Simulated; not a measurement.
All-electron atom: K VI in [Ne] 3p2 4f2 (not the ground configuration). All-electron calculation, non-relativistic Kohn-Sham, HCTH/407, spin-polarised, spherical densities, point nucleus; open shells are filled with parallel spins first. Program: a radial shooting solver on a logarithmic mesh with Libxc functionals.

X-ray form factor f0, the Fourier transform of the density (f0(0) = 14):

sin(theta)/lambda (1/angstrom)  f0 (electrons)
0.05                                    13.681
0.1                                     12.883
0.15                                    11.932
0.2                                     11.075
0.25                                    10.386
0.3                                      9.826
0.4                                      8.888
0.5                                      8.048
0.6                                      7.289
0.8                                      5.941
1                                        4.747
1.25                                     3.526
1.5                                      2.656
2                                        1.735

Cost: the calculation behind this needed 0.08 s (wall time) on one thread (processor not recorded).
